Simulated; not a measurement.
The numbers below are computed, except where a source is named.
Problem. Orbital eigenvalues (eV) of the berkelium ion Bk2+, [Rn] 5f9, of relativity; Dirac values are averaged over j with weights 2j + 1. Spin-unpolarised spherical Kohn-Sham, PBE, point nucleus unless stated (finite: rms radius 5.8153 fm), a radial shooting solver on a logarithmic mesh with Libxc functionals. A level marked "c x" has the speed of light scaled by that factor and shares open shells by 2j + 1; other Dirac levels either fill j = l - 1/2 first or share by 2j + 1.

| shell | non-rel. |
|---|---|
| 4s | -1314.3 |
| 4p | -1173.7 |
| 4d | -910.77 |
| 4f | -544.33 |
| 5s | -294.18 |
| 5p | -237.88 |
| 5d | -138.49 |
| 6s | -49.756 |
| 6p | -34.529 |
| 5f | -23.773 |
| 6d (empty) | -13.842 |
| 7s (empty) | -12.532 |

Give the values at the level "Dirac, 2j+1 shares, finite nucleus".

Solution. 
shell       Dirac, 2j+1 shares, finite nucleus  change of magnitude (%)
4s                                     -1704.4                   +29.68
4p                                     -1319.9                   +12.46
4d                                     -901.69                    -1.00
4f                                     -501.26                    -7.91
5s                                     -396.64                   +34.83
5p                                     -272.87                   +14.71
5d                                     -134.76                    -2.70
6s                                     -68.060                   +36.79
6p                                     -39.032                   +13.04
5f                                     -17.433                   -26.67
6d (empty)                             -13.155                    -4.97
7s (empty)                             -15.159                   +20.96

Of two timed runs behind this, the shorter took 0.21 s of wall time and the longer 0.27 s, on one thread of Arm Neoverse N1. The hosts were shared with other jobs.
